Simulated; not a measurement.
# Nudged elastic band run: BH3OSSi

Input:

```yaml
crystal:
  periodic: [false, false, false]
  atoms:
    - { symbol: B, position_ang: [-1.091769, 0.083138, -0.686091] }
    - { symbol: O, position_ang: [0.180735, 0.532574, -0.981724] }
    - { symbol: Si, position_ang: [0.855803, -0.067734, 0.48982] }
    - { symbol: S, position_ang: [-1.126921, -0.777239, 0.965717] }
    - { symbol: H, position_ang: [-2.050422, 0.234157, -1.411763] }
    - { symbol: H, position_ang: [1.394523, 1.039084, 1.343404] }
    - { symbol: H, position_ang: [1.899152, -1.11198, 0.235037] }
basis:
  gaussian: { orbitals: def2-SVP }
hamiltonian:
  xc: pbe
  dispersion: d4
neb:
  order_check: false
  images: 8
  f_tol: 0.03
  max_iterations: 60
  climbing: false
  final_atoms:
    - { symbol: B, position_ang: [-0.90648745, 0.15868407, -0.42134349] }
    - { symbol: O, position_ang: [0.39536876, 0.70234207, -0.2021495] }
    - { symbol: Si, position_ang: [0.95503045, -0.58630852, 1.30542134] }
    - { symbol: S, position_ang: [-1.06960871, -1.35975101, 0.47028271] }
    - { symbol: H, position_ang: [-1.70872956, 0.75907435, -1.10281321] }
    - { symbol: H, position_ang: [0.58172876, 1.64168179, -0.39091673] }
    - { symbol: H, position_ang: [1.81379876, -1.38372276, 0.29591887] }
  initial_path:
    images:
      - { positions_ang: [[-1.091769, 0.083138, -0.686091], [0.180735, 0.532574, -0.981724], [0.855803, -0.067734, 0.48982], [-1.126921, -0.777239, 0.965717], [-2.050422, 0.234157, -1.411763], [1.394523, 1.039084, 1.343404], [1.899152, -1.11198, 0.235037]] }
      - { positions_ang: [[-1.08411182, 0.07920761, -0.70397695], [0.22064296, 0.50463963, -0.92919416], [0.83572951, -0.0888985, 0.55192289], [-1.07204091, -0.87237819, 0.89442842], [-2.04030997, 0.37153132, -1.30955805], [1.27650246, 1.02964142, 1.10279081], [1.92468876, -1.09174329, 0.34798704]] }
      - { positions_ang: [[-1.07645464, 0.07527721, -0.72186291], [0.26055093, 0.47670526, -0.87666433], [0.81565603, -0.110063, 0.61402578], [-1.01716082, -0.96751738, 0.82313983], [-2.03019794, 0.50890564, -1.20735309], [1.15848193, 1.02019884, 0.86217763], [1.95022552, -1.07150657, 0.46093709]] }
      - { positions_ang: [[-1.06879747, 0.07134682, -0.73974886], [0.30045889, 0.44877089, -0.82413449], [0.79558254, -0.13122751, 0.67612867], [-0.96228074, -1.06265657, 0.75185125], [-2.02008591, 0.64627996, -1.10514814], [1.04046139, 1.01075626, 0.62156444], [1.97576228, -1.05126986, 0.57388713]] }
      - { positions_ang: [[-1.06114029, 0.06741643, -0.75763482], [0.34036686, 0.42083652, -0.77160466], [0.77550906, -0.15239201, 0.73823156], [-0.90740065, -1.15779576, 0.68056266], [-2.00997388, 0.78365428, -1.00294318], [0.92244086, 1.00131368, 0.38095126], [2.00129904, -1.03103314, 0.68683718]] }
      - { positions_ang: [[-1.04055345, 0.07581043, -0.72821843], [0.36421505, 0.43969964, -0.68498527], [0.78653433, -0.2100114, 0.82885393], [-0.90103261, -1.22251931, 0.62551441], [-1.97200806, 0.84197843, -0.96861543], [0.83213039, 1.06826899, 0.18824895], [1.99181535, -1.06122678, 0.69360183]] }
      - { positions_ang: [[-1.00703695, 0.09652884, -0.65149969], [0.37200348, 0.50536025, -0.56427632], [0.82865836, -0.30408568, 0.94799579], [-0.94317664, -1.25682724, 0.58670648], [-1.90618843, 0.82125241, -1.00216487], [0.76952998, 1.21162219, 0.04345753], [1.9473112, -1.14185078, 0.59418109]] }
      - { positions_ang: [[-0.97352045, 0.11724725, -0.57478096], [0.37979191, 0.57102086, -0.44356738], [0.87078239, -0.39815996, 1.06713764], [-0.98532066, -1.29113516, 0.54789856], [-1.84036881, 0.80052639, -1.03571432], [0.70692957, 1.35497539, -0.10133389], [1.90280705, -1.22247477, 0.49476035]] }
      - { positions_ang: [[-0.94000395, 0.13796566, -0.49806222], [0.38758034, 0.63668146, -0.32285844], [0.91290642, -0.49223424, 1.18627949], [-1.02746469, -1.32544308, 0.50909063], [-1.77454919, 0.77980037, -1.06926376], [0.64432917, 1.49832859, -0.24612531], [1.8583029, -1.30309876, 0.39533961]] }
      - { positions_ang: [[-0.90648745, 0.15868407, -0.42134349], [0.39536876, 0.70234207, -0.2021495], [0.95503045, -0.58630852, 1.30542134], [-1.06960871, -1.35975101, 0.47028271], [-1.70872956, 0.75907435, -1.10281321], [0.58172876, 1.64168179, -0.39091673], [1.81379876, -1.38372276, 0.29591887]] }
```

Run as:

```bash
$ dft run input.yaml --threads 1 --pin off --max-ram 2048MiB --backend cpu --events-out ev --progress --plain --runs-dir out
```

Output, in part (warnings, iteration lines, the closing report on the highest movable image, with atoms numbered from 0):

```
NEB end point (image 0): max|allowed force component| = 1.129e-2 eV/Å (the criterion of neb.relax_end_points is 1.000e-2)
NEB end point (image 9): max|allowed force component| = 5.095e-3 eV/Å (the criterion of neb.relax_end_points is 1.000e-2)
NEB iter   1: max|band force component| = 1.203e1 eV/Å  barrier→ = 4.7947 eV  barrier← = 3.0345 eV  Δτ_max = 0.2000 Å  (266 SCF iters)
NEB iter   2: max|band force component| = 4.640e0 eV/Å  barrier→ = 3.2014 eV  barrier← = 1.4412 eV  Δτ_max = 0.1666 Å  (259 SCF iters)
NEB iter   3: max|band force component| = 1.838e0 eV/Å  barrier→ = 2.7079 eV  barrier← = 0.9477 eV  Δτ_max = 0.1181 Å  (237 SCF iters)
NEB iter   4: max|band force component| = 5.502e-1 eV/Å  barrier→ = 2.7059 eV  barrier← = 0.9457 eV  Δτ_max = 0.0608 Å  (234 SCF iters)
NEB iter   5: max|band force component| = 3.776e-1 eV/Å  barrier→ = 2.7319 eV  barrier← = 0.9717 eV  Δτ_max = 0.0322 Å  (228 SCF iters)
NEB iter   6: max|band force component| = 2.963e-1 eV/Å  barrier→ = 2.7566 eV  barrier← = 0.9964 eV  Δτ_max = 0.0224 Å  (225 SCF iters)
NEB iter   7: max|band force component| = 1.197e-1 eV/Å  barrier→ = 2.7443 eV  barrier← = 0.9841 eV  Δτ_max = 0.0150 Å  (225 SCF iters)
NEB iter   8: max|band force component| = 6.545e-2 eV/Å  barrier→ = 2.7406 eV  barrier← = 0.9804 eV  Δτ_max = 0.0071 Å  (217 SCF iters)
NEB iter   9: max|band force component| = 4.588e-2 eV/Å  barrier→ = 2.7452 eV  barrier← = 0.9850 eV  Δτ_max = 0.0057 Å  (218 SCF iters)
NEB iter  10: max|band force component| = 1.849e-2 eV/Å  barrier→ = 2.7526 eV  barrier← = 0.9924 eV  Δτ_max = 0.0000 Å  (437 SCF iters)
Total energy: -21465.49312914 eV, -788.8423226620 hartree
Atom 0 at    -0.958510     0.130280    -0.564351 Å, force    -0.034327    -0.031054    -0.152771 eV/Å
Atom 1 at     0.334584     0.625825    -0.737773 Å, force    -0.136606    -0.297085    -0.369563 eV/Å
Atom 2 at     0.956118    -0.231201     0.888638 Å, force    -0.217063     0.217717    -0.541508 eV/Å
Atom 3 at    -1.043837    -1.117712     0.768945 Å, force     0.014342     0.056275     0.133540 eV/Å
Atom 4 at    -1.894852     0.533906    -1.216552 Å, force    -0.096067    -0.009491     0.003858 eV/Å
Atom 5 at     0.744140     1.306102     0.374773 Å, force     0.401978    -0.092134     0.767086 eV/Å
Atom 6 at     1.923459    -1.315199     0.440719 Å, force     0.067742     0.155771     0.159358 eV/Å
Dipole moment:     0.259551     0.000544     0.166367 e Å
```

The run converged. No image climbed, so the highest image needn't sit at the top of the path. The orbitals stay closed-shell, which can raise the energy where a bond breaks towards radicals; this wasn't checked here.

Final band (atoms are numbered from 1 in the order of the input):

```tsv
image	path coordinate (Å)	energy (eV)	Si3–H6 (Å)	O2–H6 (Å)
0	0.00	0.00	1.50	2.67
1	0.34	0.04	1.50	2.60
2	0.69	0.21	1.49	2.40
3	1.03	0.77	1.49	2.08
4	1.38	1.82	1.52	1.73
5	1.72	2.75	1.63	1.37
6	2.07	2.48	1.90	1.05
7	2.41	2.09	2.26	0.98
8	2.75	1.83	2.58	0.98
9	3.10	1.76	2.83	0.98
```

Run time: 2.3 min on 1 thread of Intel(R) Xeon(R) Processor @ 2.70GHz, on a shared host, peak memory 0.15 GiB.
